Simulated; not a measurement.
Reactions of C$_{2}$H$_{7}$BFN, SMILES `CBNCF`.

Computed with an electronic-structure code on PBE0-D4/def2-TZVP structures; ΔE is electronic, products minus reactants. CCSD(T)/CBS is the MP2 limit (def2-TZVPP, def2-QZVPP) plus CCSD(T) − MP2 in def2-TZVPP, frozen cores. This one scheme is used for every species. One conformer a species, not always the lowest.

(1) Order these by ΔE at CCSD(T)/CBS, lowest first. (An estimate is asked.)
A. `CBNCF` + `CC(O)F` → `CC(F)OCF` + `CBN`
B. `CBNCF` + `CS[SiH2][SiH3]` → `CB[SiH2]SC` + `FCN[SiH3]`
C. `CBNCF` + `CB[SiH2][SiH2]Cl` → `CB[SiH2]BC` + `FCN[SiH2]Cl`
D. `CBNCF` + `C=N` → `C=NBC` + `NCF`
E. `CBNCF` + `[SiH3]S` → `CBS[SiH3]` + `NCF`
F. `CBNCF` + `F[SiH3]` → `BC` + `FCN[SiH2]F`
G. `CBNCF` → `CN(C)BF`
H. `CBNCF` + `OCO` → `CBOCO` + `NCF`

Largest T1 diagnostic: 0.014, for `C=NBC`.

## Answers

(1) G (-124.4 kJ/mol), H (-7.3 kJ/mol), A (+4.2 kJ/mol), D (+25.5 kJ/mol), E (+40.8 kJ/mol), F (+73.0 kJ/mol), C (+105.3 kJ/mol), B (+114.1 kJ/mol).

Wall-clock times of runs on species here: CCSD(T)/def2-TZVPP single point (21 runs), 1.4 s to 13 min each. They ran on 2 to 4 threads of various AMD EPYC, Arm Neoverse and Intel Xeon processors (where recorded). Some shared hosts; development build.
